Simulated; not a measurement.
Values are calculated unless marked as measured or tabulated.
Isoelectronic series with 53 electrons, each ion in its NIST ground configuration. Level of theory: scalar-relativistic Kohn-Sham, r2SCAN, spin-polarised, spherical densities, finite nucleus; open shells are filled with parallel spins first (spin-orbit coupling, left out, can overturn this in heavy ions); meta-GGA in the generalised Kohn-Sham scheme; Fermi nuclear charge, rms radius of each element as measured or else 0.836 A^(1/3) + 0.57 fm (a radial shooting solver on a logarithmic mesh with Libxc functionals). Total energies (hartree) and mean radii <r> (bohr):

| ion | configuration | E (hartree) | 4f up | 4d down | 4d up |
|---|---|---|---|---|---|
| Hf19+ | [Kr] 4d10 4f7 | -14941.6317 | 0.5140 | 0.5037 | 0.5017 |
| Pb29+ | [Kr] 4d10 4f7 | -20472.6804 | 0.3872 | 0.4020 | 0.4003 |
| Fr34+ | [Kr] 4d10 4f7 | -23642.4050 | 0.3464 | 0.3650 | 0.3636 |
| U39+ | [Kr] 4d10 4f7 | -27104.3223 | 0.3138 | 0.3342 | 0.3329 |
| Bk44+ | [Kr] 4d10 4f7 | -30881.4102 | 0.2870 | 0.3081 | 0.3070 |
| No49+ | [Kr] 4d10 4f7 | -34999.1376 | 0.2647 | 0.2856 | 0.2847 |

Estimate the row of Ir24+ ([Kr] 4d10 4f7).

Answer. E (hartree) -17577.2399; 4f up 0.4405; 4d down 0.4472; 4d up 0.4453.

Cost: 7 timed runs behind this took 0.24 to 0.25 s of wall time each (median 0.25 s), on one thread (processor not recorded).
